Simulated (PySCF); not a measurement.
Identify the unknown among the candidates.

All candidates are C6H7F3OS.

- Rotational structure: rotational constants A, B, C: 2.053, 0.474, 0.447 GHz [GFN2-xTB]
- NMR, other nuclei: isotropic shieldings of nuclei other than C and H, by class: 252 (1 O), 275 (1 F), 296 (1 F), 379 (1 F), 133 (1 S) ppm [GIAO PBE0/pcSseg-1]
- Dipole: 2.84 D [PBE0/pcSseg-1]
- 13C NMR: chemical shifts (computed TMS as zero) by class: 166.4 (1 C), 137.2 (1 C), 65.8 (1 C), 61.6 (1 C), 42.1 (1 C), 34.9 (1 C) ppm [GIAO PBE0/pcSseg-1]
- 1H NMR: chemical shifts (computed TMS as zero) by class: 3.75 (1 H), 3.68 (1 H), 2.66 (1 H), 2.49 (1 H), 2.42 (1 H), 2.28 (1 H), 1.84 (1 H) ppm [GIAO PBE0/pcSseg-1]

Electronic properties: PySCF, gas phase, density fitting. Levels stand in brackets. Isolated species at its GFN2-xTB geometry (one conformer only). NMR values are class means; diastereotopic atoms form classes of their own.

**Question.** Which candidate is it?
A. `O=[S@@]1CC[C@@H](C(F)=C(F)F)C1`
B. `C=C/C(=C/[S@](C)=O)C(F)(F)F`
C. `O=C1CCSC[C@@H]1C(F)(F)F`

**Answer.** A. It is `O=[S@@]1CC[C@@H](C(F)=C(F)F)C1`. Numbering: `[O:1]=[S@@:2]1[CH2:3][CH2:4][C@@H:5]([C:6]([F:7])=[C:8]([F:9])[F:10])[CH2:11]1`. 6 carbons fall into 6 classes; from least to most shielded: =CF2 carbon [C8] (166.4 ppm), vinylic C–F carbon [C6] (137.2 ppm), ring sp3 carbon bound to sulfur [C3] (65.8 ppm), ring sp3 carbon bound to sulfur [C11] (61.6 ppm), allylic carbon [C5] (42.1 ppm), ring CH2 carbon [C4] (34.9 ppm). Hydrogen classes from least to most shielded: 1 H on an sp3 carbon bound to sulfur, C3 (3.75 ppm), 1 H on an allylic carbon, C5 (3.68 ppm), 1 H on an sp3 carbon bound to sulfur, C11 (2.66 ppm), 1 H on an sp3 carbon bound to sulfur, C11 (2.49 ppm), 1 H on an sp3 carbon bound to sulfur, C3 (2.42 ppm), 1 H on a ring CH2 carbon, C4 (2.28 ppm), 1 H on a ring CH2 carbon, C4 (1.84 ppm). The other shieldings belong to: 252 ppm, sulfinyl oxygen [O1]; 275 ppm, vinyl fluorine [F9]; 296 ppm, vinyl fluorine [F10]; 379 ppm, vinyl fluorine [F7]; 133 ppm, sulfinyl sulfur [S2]. The optimised geometry has point group C1 and is an asymmetric top.

The others, at the same levels:
- `O=C1CCSC[C@@H]1C(F)(F)F` fails: its computed 13C shifts are 206.4 (1 C), 133.2 (1 C), 61.7 (1 C), 49.3 (1 C), 39.6 (1 C), 38.8 (1 C) ppm, 1H shifts are 3.17 (1 H), 3.07 (1 H), 2.95 (1 H), 2.93 (1 H), 2.85 (1 H), 2.66 (1 H), 2.59 (1 H) ppm and rotational constant A is 1.630 GHz (against 2.053 GHz).
- `C=C/C(=C/[S@](C)=O)C(F)(F)F` fails: its computed 13C shifts are 172.9 (1 C), 137.5 (1 C), 137.1 (1 C), 133.2 (1 C), 130.4 (1 C), 49.8 (1 C) ppm, 1H shifts are 6.92 (1 H), 6.41 (1 H), 6.16 (1 H), 5.96 (1 H), 2.52 (3 H) ppm and rotational constant A is 1.668 GHz (against 2.053 GHz).

Each candidate is one conformer, not necessarily the lowest. Dipoles, sizes and rotational constants follow the conformer. The torsions of the flexible species, by atom-mapped SMILES:
- `[CH2:1]=[CH:2]/[C:3](=[CH:4]/[S@:5]([CH3:6])=[O:7])[C:8]([F:9])([F:10])[F:11]`: C1–C2–C3–C4 -177°, C3–C4–S5–C6 -87°, C2–C3–C8–F9 179°

The conformers of `O=[S@@]1CC[C@@H](C(F)=C(F)F)C1` and `O=C1CCSC[C@@H]1C(F)(F)F` aren't listed.

Timing: 3 timed runs behind this (PBE0/pcSseg-1 NMR shielding; inputs of 18 atoms) took 46 to 82 s of wall time each, on one thread of Arm Neoverse N1 (where recorded). Some hosts were shared, so the times are rough.
